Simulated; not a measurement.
`[OH][Al]1[O]C[SiH2]1` + `[SH][GeH]` → `C1[O][AlH][SiH2]1` + `[OH][Ge][SH]`  (redistribution)

Program: an electronic-structure code. Geometries: PBE0-D4/def2-TZVP. ΔE: electronic, gas phase. CBS: MP2 limit from def2 TZ/QZ plus the TZ coupled-cluster correction, frozen cores. DFT in def2-TZVPP. B3LYP here is the variant with VWN-RPA as its local correlation; programs differ in this. For Ge outer-core shells are correlated without core-valence functions, which leaves a few kJ/mol of doubt a bond. Scalar relativity is left out up to krypton. Each species was taken in one conformer, which may not be the lowest.

Task: Is it downhill or uphill in electronic energy at CCSD(T)/CBS, and by how much? (Best estimate.)

Result: Computed: Uphill: ΔE = +0.48 eV.

Task: What do these levels give: PBE-D4, r2SCAN-D4, PBE0-D4, B3LYP-D4, ωB97M-V, B2PLYP, PBE, r2SCAN, PBE0, HF/def2-TZVPP, HF/def2-QZVPP, MP2/CBS(def2)? (Estimate.)

Result: the program gave: PBE-D4 0.40, r2SCAN-D4 0.47, PBE0-D4 0.46, B3LYP-D4 0.46, ωB97M-V 0.46, B2PLYP 0.47, PBE 0.41, r2SCAN 0.47, PBE0 0.47, HF/def2-TZVPP 0.54, HF/def2-QZVPP 0.54, MP2/CBS(def2) 0.46 eV.

Largest T1 diagnostic among the species: 0.016.

In def2-TZVPP, CCSD(T) changes the Hartree–Fock value by −0.04 eV (the triples alone add −0.02 eV) and MP2 changes it by −0.06 eV. From PBE to PBE0 (25 % exact exchange), in def2-TZVPP and without D4, ΔE moves by +0.06 eV.

Wall times of runs on species here (4 to 10 atoms): PBE-D4/def2-TZVPP single point (4 runs), 1.1 to 2.8 s each on 2 to 4 threads; CCSD(T)/def2-QZVPP single point, 65 s on 2 threads. They ran on Arm Neoverse V1 or Intel Xeon 6975P-C (where recorded). Some hosts were shared, and the program was a development build.
